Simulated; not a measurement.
Problem. Coulomb parameter of the 5f shell of the nobelium ion No+ in the model configuration [Rn] 5f13 6d1 7s1, as a second difference U = [E(n + 0.5) + E(n - 0.5) - 2 E(n)] / (0.5)^2 with all orbitals relaxed. "Bare": the charge of the atom changes with n. "Screened": the 6d shell takes up the change at fixed total charge, which measures U(5f,5f) + U(6d,6d) - 2 U(5f,6d). Method: scalar-relativistic Kohn-Sham, r2SCAN, spin-unpolarised, spherical densities, finite nucleus; meta-GGA in the generalised Kohn-Sham scheme; Fermi nuclear charge, rms radius 5.9 fm (estimated from 0.836 A^(1/3) + 0.57 fm); computed with a radial shooting solver on a logarithmic mesh with Libxc functionals. Estimate both.

Solution. U(bare) = 13.665 eV, U(screened by 6d) = 3.669 eV, against the Slater integral F0(5f,5f) = 24.508 eV with frozen orbitals.

Time and hardware: 5 timed runs behind this took 0.18 to 0.2 s of wall time each (median 0.2 s), on one thread (processor not recorded).
